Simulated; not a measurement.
Reactions of `C=C[SiH](F)C#N`.

Calculated with an electronic-structure code (gas phase, PBE0-D4/def2-TZVP geometries, no zero-point term in ΔE). CBS: MP2 limit from def2 TZ/QZ plus the TZ coupled-cluster correction, frozen cores. This one scheme is used for every species, atoms too. For atomizations the MP2-based limit and the directly extrapolated one differ by several kJ/mol either way, and by 10 to 25 for some Ge, Se and Sn compounds, so smaller differences from it don't rank the levels. Functionals use def2-TZVPP. No spin–orbit coupling; open shells (•) take unrestricted orbitals. Spin–orbit coupling would lower the free atoms: a little for C, F, Si. For Br outer-core shells are correlated without core-valence functions, so the limit isn't a true one: a few kJ/mol of doubt a bond, and 10 to 20 or more in all where bonds break to atoms. Scalar relativity is left out up to krypton. Each species was taken in one conformer, which may not be the lowest.

```json
{"reaction": "`C=C[SiH](F)C#N` → 3 C• + F• + 4 H• + N• + Si•", "CCSD(T)/CBS(def2) (kJ/mol)": "4352"}
{"reaction": "`C=C[SiH](F)C#N` → `C=CC#N` + `F[SiH]`", "CCSD(T)/CBS(def2) (kJ/mol)": "254"}
{"reaction": "`C=C[SiH](F)C#N` + `N[SiH2]F` → `C=C[SiH](F)N[SiH2]F` + `C#N`", "CCSD(T)/CBS(def2) (kJ/mol)": "-40"}
{"reaction": "`C=C[SiH](F)C#N` + HCl → `N#C[SiH](F)Cl` + `C=C`", "CCSD(T)/CBS(def2) (kJ/mol)": "-86"}
{"reaction": "`C=C[SiH](F)C#N` + HBr → `C=C[SiH](F)Br` + `C#N`", "CCSD(T)/CBS(def2) (kJ/mol)": "?"}
{"reaction": "`C=C[SiH](F)C#N` + HCl → `C=C[SiH](F)Cl` + `C#N`", "CCSD(T)/CBS(def2) (kJ/mol)": "-69"}
{"reaction": "`C=C[SiH](F)C#N` + CH₄ → `C[SiH](F)C#N` + `C=C`", "CCSD(T)/CBS(def2) (kJ/mol)": "2"}
{"reaction": "`C=C[SiH](F)C#N` + H–F → `C=C[SiH](F)F` + `C#N`", "CCSD(T)/CBS(def2) (kJ/mol)": "-113"}
{"reaction": "`C=C[SiH](F)C#N` + CH₃OH → `CO[SiH](F)C#N` + `C=C`", "CCSD(T)/CBS(def2) (kJ/mol)": "?"}
{"reaction": "`C=C[SiH](F)C#N` + H₂O → `C=C[SiH](O)F` + `C#N`", "CCSD(T)/CBS(def2) (kJ/mol)": "?"}
```

Question: Fill in the missing values. (An estimate is asked.)

Answer: The calculation gave: `C=C[SiH](F)C#N` + HBr → `C=C[SiH](F)Br` + `C#N`: -65.0 kJ/mol; `C=C[SiH](F)C#N` + CH₃OH → `CO[SiH](F)C#N` + `C=C`: -110.2 kJ/mol; `C=C[SiH](F)C#N` + H₂O → `C=C[SiH](O)F` + `C#N`: -71.5 kJ/mol.

Largest T1 diagnostic: 0.015, for `F[SiH]`.

Wall-clock times of runs on species here (2 to 14 atoms): PBE0-D4/def2-TZVPP single point (20 runs), 0.15 to 6.5 s each on 2 to 4 threads, plus one NVIDIA H100 GPU for one of the runs; CCSD(T)/def2-TZVPP single point (20 runs), 0.25 s to 3.7 min each on 2 to 4 threads, plus one NVIDIA H100 GPU for 2 of the runs; PBE0-D4/def2-TZVP relaxation (20 runs), 0.65 s to 3.1 min each on 2 to 4 threads, plus one NVIDIA H100 GPU for 2 of the runs; PBE0-D4/def2-TZVP vibrational analysis (19 runs), 0.8 s to 3.5 min each on 2 to 4 threads, plus one NVIDIA H100 GPU for one of the runs. They ran on various AMD EPYC, Arm Neoverse and Intel Xeon processors (where recorded). Some hosts and some GPUs were shared, and the program was a development build.
